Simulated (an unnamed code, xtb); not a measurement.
# Isomers of C5H4F2N2 in order of energy

10 gas-phase structures of C5H4F2N2, from a drawn sample of its isomers (lower ones may exist). Each was relaxed with GFN2-xTB:

A. `Cc1cnnc(F)c1F`, a singlet
B. `Cc1cc(F)c(F)nn1`, a singlet
C. `FCc1cc(F)cnn1`, a singlet
D. `FCc1cnc(F)cn1`, a singlet
E. `FC(F)c1cnccn1`, a singlet
F. `Cc1nnc(F)cc1F`, a singlet
G. `FC(F)c1ccnnc1`, a singlet
H. `FC(F)c1ncccn1`, a singlet
I. `FC(F)c1ccncn1`, a singlet
J. `N#C[C@@H]1CN=CC1(F)F`, a singlet

Which do you expect lowest at r2SCAN-D4/def2-SVP, and how would the others follow?

Calculated order at r2SCAN-D4/def2-SVP: I (0.0), H (1.2), D (4.0), E (4.2), F (18.1), B (22.2), A (22.5), J (24.5), G (25.2), C (28.3) kcal/mol. Less than 1 kcal/mol parts D and E; B and A; J and G, so the order within those pairs means little.

Energies above the lowest of each column, in kcal/mol; the last columns are at PBE-D3(BJ)/def2-SVP geometries and were run for some of them only (a dash: not run or not comparable):

| structure | GFN2-xTB | HF/STO-3G | r2SCAN-D4/def2-SVP | PBE-D3(BJ)/def2-SVP | CCSD(T)/def2-SVP + ΔMP2/def2-TZVPP |
| --- | --- | --- | --- | --- | --- |
| I | 0.0 | 4.0 | 0.0 | 0.0 | 0.0 |
| H | 2.1 | 4.4 | 1.2 | 1.3 | 1.3 |
| D | 0.9 | 5.5 | 4.0 | 3.0 | 6.9 |
| E | 5.0 | 6.8 | 4.2 | 3.6 | 4.6 |
| F | 9.7 | 11.6 | 18.1 | 15.4 | – |
| B | 13.0 | 14.2 | 22.2 | – | – |
| A | 13.8 | 14.8 | 22.5 | – | – |
| J | 27.3 | 0.0 | 24.5 | – | – |
| G | 20.2 | 22.9 | 25.2 | – | – |
| C | 16.5 | 22.4 | 28.3 | – | – |

CCSD(T)/def2-SVP + ΔMP2/def2-TZVPP puts I lowest of those it was run on; HF/STO-3G picks J. CCSD(T)/def2-SVP + ΔMP2/def2-TZVPP orders those it was run on as I (0.0), H (1.3), E (4.6), D (6.9) kcal/mol. Flexible structures stand in one conformer each, not always the lowest. Frequencies (GFN2-xTB) were run for D, E, H, I alone. ΔMP2 is the change of the MP2 energy from the smaller to the larger basis.

Over these structures GFN2-xTB departs from r2SCAN-D4/def2-SVP by 4.5 kcal/mol on average once a common shift is removed. The r2SCAN-D4/def2-SVP energy: about 2.5 s on a shared host (unnamed code).

Hardware used for the timed runs behind this: 4 threads of Arm Neoverse V1. The machines were shared with other jobs. The unnamed code was a development build.
